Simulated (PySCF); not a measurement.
## TiH(NMe2)3: computed shieldings and shifts

TiH(NMe2)3, C6H19N3Ti.

Geometry (Å), atoms numbered from 1 in this order:
```xyz
29

Ti   -0.0513    0.0882    0.6402
H    -0.1821    0.3293    2.3576
N     1.7651   -0.0008    0.1915
C     2.5916    0.7585   -0.6993
C     2.4478   -1.0390    0.9198
H     3.4120    1.2786   -0.1651
H     1.9938    1.5168   -1.2258
H     3.0655    0.1142   -1.4671
H     1.7432   -1.5731    1.5842
H     2.9018   -1.7930    0.2450
H     3.2534   -0.6397    1.5662
N    -0.8695    1.5330   -0.2246
C    -1.9354    1.6201   -1.1785
C    -0.3039    2.7968    0.1728
H    -2.7900    2.2131   -0.7952
H    -2.3054    0.6161   -1.4337
H    -1.6044    2.1039   -2.1194
H     0.5087    2.6437    0.9070
H     0.1268    3.3501   -0.6865
H    -1.0501    3.4570    0.6560
N    -0.9200   -1.5124    0.2036
C    -2.2913   -1.5203    0.6447
C    -0.4881   -2.7096   -0.4549
H    -2.9999   -1.6473   -0.1990
H    -2.5423   -0.5658    1.1439
H    -2.4928   -2.3255    1.3774
H     0.5617   -2.6170   -0.7700
H    -0.5726   -3.5995    0.2005
H    -1.0919   -2.9185   -1.3609
```

GIAO calculations in PySCF 2.14.0 with density-fitted response routines on the PBE0-D3(BJ)/def2-SVP structure: isolated species, non-relativistic, equivalent atoms averaged; basis pcSseg-1 (pcSseg-2 on Ti).

(1) Give the isotropic shieldings (ppm) with B3LYP, PBE, PBE0.

(2) And the chemical shifts, against references computed in the same way?

(3) Which part of the shielding of Ti1 depends on the functional?

## Answers

(1) 
```
                                                              atoms                       environment  B3LYP    PBE   PBE0
                                                                Ti1               Ti bonded to 3 N, H   -803   -826   -756
                                                         N3/N12/N21        nitrogen bonded to 2 C, Ti  -13.2   -1.6    0.3
                                              C4/C5/C13/C14/C22/C23           carbon bonded to N, 3 H  138.1  138.2  144.0
                                                                 H2    hydrogen on a Ti bonded to 3 N  27.40  26.86  27.22
H6/H7/H8/H9/H10/H11/H15/H16/H17/H18/H19/H20/H24/H25/H26/H27/H28/H29  hydrogen on a carbon bonded to N  28.25  28.02  28.16
                                                 HOMO–LUMO gap (eV)                                 –   5.27   3.49   5.74
```

(2) 
| atoms | nucleus, reference | B3LYP | PBE | PBE0 |
| --- | --- | --- | --- | --- |
| Ti1 | ⁴⁹Ti, TiCl4 | -198 | -161 | -184 |
| N3/N12/N21 | ¹⁵N, NH3 | 276.7 | 266.6 | 265.4 |
| C4/C5/C13/C14/C22/C23 | ¹³C, TMS | 41.1 | 41.8 | 40.4 |
| H2 | ¹H, TMS | 3.98 | 4.33 | 4.05 |
| H6/H7/H8/H9/H10/H11/H15/H16/H17/H18/H19/H20/H24/H25/H26/H27/H28/H29 | ¹H, TMS | 3.13 | 3.18 | 3.10 |

(3) Diamagnetic: B3LYP 1619, PBE 1620, PBE0 1618 ppm; paramagnetic: B3LYP -2422, PBE -2446, PBE0 -2375 ppm. The diamagnetic part, set mainly by inner electrons, hardly moves; the paramagnetic part goes with low-lying magnetically allowed excitations and carries the spread.

The averaged H atoms aren't alike in the static structure (σ from 27 to 29 ppm); the average presumes fast exchange among these sites. Experimental scales use liquid or dissolved standards, which lie at an offset from isolated NH3 (liquid NH3: subtract about 20 ppm). Unscaled 15N shifts of sp2 nitrogen come out 20 to 40 ppm too high even then.

Wall-clock times with 29 atoms in the input: B3LYP/pcSseg-1 Ti:pcSseg-2 NMR shielding, 46 s; PBE/pcSseg-1 Ti:pcSseg-2 NMR shielding, 58 s; PBE0/pcSseg-1 Ti:pcSseg-2 NMR shielding, 67 s. They ran on 2 threads of Intel Xeon 6975P-C. The times give a sense of scale, and aren't a controlled comparison. The hosts were shared with other jobs.
